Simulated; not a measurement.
trans-Mn(H2O)2(malonaldehydate)2 (C₆H₁₀MnO₆). Charge 0, multiplicity 6. Geometry r2SCAN-D4/def2-SVP, basis def2-TZVP.

```csv
run,HOMO (eV),LUMO (eV)
A,-4.63,-2.37
B,-3.94,-2.72
C,-6.04,-1.65
D,-4.43,-2.47
```

Single mean-field runs in def2-TZVP are fitted with def2-universal-jkfit. Another isomer (sextet) lies 0.28 eV lower at PBE0-D4/def2-TZVP; other spin states weren't run for this one.

HOMO and LUMO are taken over both spins.

Question: The runs used B97M-V, PBE, PBE0, r2SCAN. Estimate which is which.

Answer: A B97M-V (0 % exact exchange); B PBE (0 % exact exchange); C PBE0 (25 % exact exchange); D r2SCAN (0 % exact exchange). Exact exchange lowers occupied and raises empty levels; among semilocal functionals meta-GGAs tend to open the gap a little, and such runs are hard to tell apart. The gap grows from 1.22 eV (PBE) to 4.39 eV (PBE0).

Cost: 4 timed runs behind this (inputs of 23 atoms) needed 8.6 to 15 s of wall time each, on one NVIDIA H100 GPU, with 2 threads of AMD EPYC 7R13. The hosts and some GPUs were shared, and the program was a development build.
